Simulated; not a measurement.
Species: Ds. Configuration: [Rn] 5f14 6d10 (a chosen configuration; the ground configuration is not known). All-electron calculation, scalar-relativistic Kohn-Sham, LDA (Slater exchange, Perdew-Wang correlation), spin-polarised, spherical densities, finite nucleus; Fermi nuclear charge, rms radius 6.05 fm (estimated from 0.836 A^(1/3) + 0.57 fm). Program: a radial shooting solver on a logarithmic mesh with Libxc functionals.

Normalised radial functions P(r) = r R(r), r in bohr:

```
   r/bohr * 6s, o 6p, + 6d (the largest magnitude, 1.24, reaches the edge; | marks zero, & curves that meet)
0.0009797                             &  *
  0.00115                             &  *
 0.001338                             &  *
 0.001558                             &   *
 0.001814                             &   *
 0.002112                             &   *
 0.002458                             &   *
 0.002862                             +o  *
 0.003332                             +o  *
 0.003879                             +o  *
 0.004516                             +o  *
 0.005299                             +o  *
 0.006169                             + o*
 0.007182                             + &
 0.008361                             + &
 0.009733                             +* o
  0.01133                            *+  o
  0.01319                           * +   o
  0.01536                          *  +   o
  0.01788                         *   |+   o
  0.02081                        *    |+   o
  0.02423                       *     |+   o
  0.02843                       *     | + o
   0.0331                        *    | + o
  0.03853                          *  | o+
  0.04486                            *o  +
  0.05222                           o | * +
   0.0608                         o   |   +*
  0.07078                       o     |   +   *
   0.0824                      o      |   +   *
  0.09592                       o     |  +  *
   0.1117                         o   |+ *
    0.131                          * +o
   0.1526                     *    +  |   o
   0.1776                  *     +    |       o
   0.2068                   *   +     |        o
   0.2407                        +*   |      o
   0.2802                           + | o *
   0.3262                        o    |+          *
   0.3798                   o         |    +          *
   0.4421                o            |       +    *
   0.5147                  o          |    *  +
   0.5992                      *  o   |     +
   0.7031          *                  | +   o
   0.8186   *                     +   |               o
   0.9529  *                 +        |                     o
    1.109      *        +             |                       o
    1.291            *+               |                     o
    1.503            +     *          |                 o
     1.75             +         *     |            o
    2.038              +           *  |       o
    2.372                 +          *|    o
    2.762                   +         * o
    3.241                      +      *o
    3.773                        +    &
    4.392                          +  &
    5.113                           + &
    5.952                            +&
    6.929                            +&
```

6s: eigenvalue -117.14 eV, 5 radial nodes at r = 0.0106, 0.0463, 0.121, 0.262, 0.546 bohr, <r> = 0.975 bohr, 90 % of the charge inside 1.37 bohr. 6p: eigenvalue -51.753 eV, 4 radial nodes at r = 0.0465, 0.132, 0.295, 0.636 bohr, <r> = 1.23 bohr, 90 % of the charge inside 1.77 bohr. 6d: eigenvalue -5.143 eV, 3 radial nodes at r = 0.121, 0.310, 0.738 bohr, <r> = 1.99 bohr, 90 % of the charge inside 3.13 bohr.

The run behind this took 0.46 s of wall time on one thread (processor not recorded).
